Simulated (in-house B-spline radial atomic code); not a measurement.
**The polonium ion Po¹²⁺: [Xe] 4f14 5d4**

Computed with a B-spline radial code for spherical atoms: Dirac-Kohn-Sham PBEsol, spherical fractional occupations, Fermi nucleus of rms radius 5.5628 fm.

Effective charges: Z_r = [3n² - l(l+1)]/(2<r>) from the radius, Z_e = n√(-2ε) from the energy, and Slater's rules. Values are occupation-weighted means over j. An effective charge above Z reflects the relativistic contraction of the inner shells.

```csv
shell,electrons,ε (eV),<r> (bohr),Z_r,Z_e,Slater
1s,2,-93221,0.01555,96.49,82.77,83.70
2s,2,-16989,0.06469,92.74,70.67,79.85
2p,6,-14712,0.05903,84.70,65.77,79.85
3s,2,-4284.3,0.1682,80.28,53.24,72.75
3p,6,-3624.8,0.1698,73.61,48.97,72.75
3d,10,-2891.1,0.1551,67.71,43.73,62.85
4s,2,-1157.8,0.3697,64.92,36.90,56.25
4p,6,-938.39,0.3931,58.51,33.22,56.25
4d,10,-668.64,0.4133,50.81,28.04,44.85
4f,14,-383.27,0.4252,42.33,21.23,33.45
5s,2,-373.31,0.7876,47.62,26.19,26.35
5p,6,-306.08,0.8708,41.91,23.72,26.35
5d,4,-222.27,1.012,34.07,20.21,14.95
```

The least bound orbital is 5d5/2 at -220.3 eV, and it is also the most diffuse (<r> = 1.021 bohr).

Spin-orbit splittings of the orbital energies (j = l + 1/2 above j = l - 1/2 when positive): 2p 2455 eV, 3p 551.8 eV, 3d 116.6 eV, 4p 137.4 eV, 4d 25.71 eV, 4f 6.074 eV, 5p 30.53 eV, 5d 4.855 eV.

For the 1s electron the small component carries 10.3 % of the norm, the zero-frequency Breit interaction raises the level by 372.9 eV, self-energy by 244.5 eV, and vacuum polarisation lowers it by 53.79 eV.

The calculation behind this took 3.7 s on one thread (processor not recorded).
